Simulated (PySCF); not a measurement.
C4H3F3N2S.
Geometry (PBE0-D3(BJ)/def2-SVP, Å), atoms numbered from 1 in this order:
```xyz
13
C4H3F3N2S angstrom
N      2.7600    0.1127    0.2296
C      1.4339    0.3133    0.0177
N      0.5135   -0.5706    0.2615
C     -0.7213   -0.0553    0.0008
C     -1.9232   -0.9257    0.2172
F     -1.9995   -1.3501    1.4782
F     -1.8944   -2.0067   -0.5646
F     -3.0483   -0.2570   -0.0571
C     -0.7782    1.2273   -0.4550
S      0.8276    1.8584   -0.5589
H      3.0278   -0.8477    0.4049
H      3.4314    0.6868   -0.2594
H     -1.6501    1.8159   -0.7292
```

Level: B3LYP/def2-SVPD in PySCF, non-relativistic, on one gas-phase PBE0-D3(BJ)/def2-SVP geometry that isn't relaxed in the solvent. The solvent is an IEF-PCM continuum (cavity from Bondi-type radii × 1.2), and excitations are vertical TDDFT with non-equilibrium linear response and a frozen core. Specific hydrogen bonds and non-electrostatic terms are outside this model.

Gas-phase singlets (H = HOMO, L = LUMO):

| state | E (eV) | λ (nm) | f | leading configurations |
| --- | --- | --- | --- | --- |
| S1 | 4.778 | 259 | 0.005 | H→L+1 88%, H→L 10% |
| S2 | 5.073 | 244 | 0.113 | H→L 85%, H→L+1 10% |
| S3 | 5.645 | 220 | 0.001 | H→L+2 97% |
| S4 | 5.878 | 211 | 0.000 | H-1→L 98% |
| S5 | 6.020 | 206 | 0.011 | H→L+3 69%, H-2→L 28% |

What are the lowest 5 singlets in chloroform (ε = 4.711)?

```
state  E (eV)  λ (nm)      f  leading configurations  change by rank (eV)
   S1   4.900     253  0.062      H→L+1 55%, H→L 44%               +0.122
   S2   4.962     250  0.096      H→L 53%, H→L+1 44%               -0.111
   S3   5.795     214  0.001    H→L+2 76%, H→L+3 22%               +0.150
   S4   5.950     208  0.033    H→L+3 62%, H-1→L 19%               +0.072
   S5   6.011     206  0.000               H-2→L 98%               -0.009
```

The ground-state energy changes by -0.265 eV from gas to chloroform. By how much does the total energy of gas-phase S5 change?

E(S5) = E(S0) + excitation energy, so it changes by -0.265 − 0.070 = -0.335 eV: it is lowered more than the ground state, which is what a red shift means. This is the vertical state, with the slow part of the continuum still set for S0.

How do the frontier levels move from gas to chloroform?

| orbital | gas (eV) | solvent (eV) | change (eV) |
| --- | --- | --- | --- |
| LUMO+2 | 0.03 | 0.35 | +0.32 |
| LUMO+1 | -0.63 | -0.29 | +0.34 |
| LUMO | -1.08 | -0.93 | +0.15 |
| HOMO | -6.54 | -6.35 | +0.19 |
| HOMO-1 | -8.26 | -8.19 | +0.07 |
| HOMO-2 | -8.30 | -8.25 | +0.05 |
| HOMO-3 | -9.62 | -9.39 | +0.23 |

The HOMO–LUMO gap goes from 5.46 to 5.42 eV. Rows go by rank; for HOMO-2, HOMO-1 and LUMO+2 the atom shares or the degeneracy differ between the runs, so the row needn't follow one orbital.

Timing: of two timed runs behind this (TDDFT B3LYP/def2-SVPD; inputs of 13 atoms), the shorter took 59 s of wall time and the longer 1.9 min, on one thread (processor not recorded).
